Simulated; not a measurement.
Family: bare boron clusters. Gas-phase values, no solvent. Each species was relaxed from one start; no search for lower structures was made at this level. Multiplicities of some members were assumed. Strings in code marks are SMILES.

Calculation: the program with PBE-D3(BJ)/def2-SVPD // PBE0-D3(BJ)/def2-SVP.

```csv
species,vertical ionisation energy (Delta-SCF) (eV),HOMO–LUMO gap (eV)
B7+ (capped hexagon),___,1.64
B8 wheel,–,–
B9- wheel,–,–
B12 (quasi-planar),8.64,2.16
B19- (B6 wheel inside B13),–,2.20
B20 double ring,7.30,1.31
B24 double ring,7.36,1.29
B36 (hexagon with a central hole),7.16,___
```

Complete the blanks.


- B7+ (capped hexagon), vertical ionisation energy (Delta-SCF) (eV): 15.02
- B36 (hexagon with a central hole), HOMO–LUMO gap (eV): 1.11
